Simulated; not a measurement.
System: CH3BI, charge 0, doublet. CH3BI (SMILES C[B]I, doublet).
B3LYP-D3(BJ)/def2-TZVP minimum from the program:
```
C
H 1 1.0915
H 1 1.0940 2 109.52
H 1 1.0988 2 106.95 3 115.53
B 1 1.5427 2 112.95 4 117.19
I 5 2.1165 1 127.22 2 159.59
```
Charge 0, spin multiplicity 2.

Total energies in def2-SVP, 17 correlated electrons, 11 frozen orbitals. Open shells are spin-unrestricted; no spin-orbit coupling. Cores are frozen in correlated methods (noble-gas shells, and filled d and f shells in the p block). Past Kr the def2 sets carry scalar-relativistic core potentials. Spin-orbit terms, left out, reach several kcal/mol for Br and I, and more for heavier atoms.

```tsv
method	program	energy (Eh)	minus CCSDT(Q) (mEh)
HF	unnamed code	-360.87405	348.22
MP2	unnamed code	-361.17592	46.36
CCSD	unnamed code	-361.21046	11.82
CCSD(T)	unnamed code	-361.22060	1.68
CCSDT(Q)	unnamed code	-361.22227	0.00
```

Rough core times of the program's runs on a shared machine: CCSD(T) under 20 s, CCSDT(Q) 20 min.
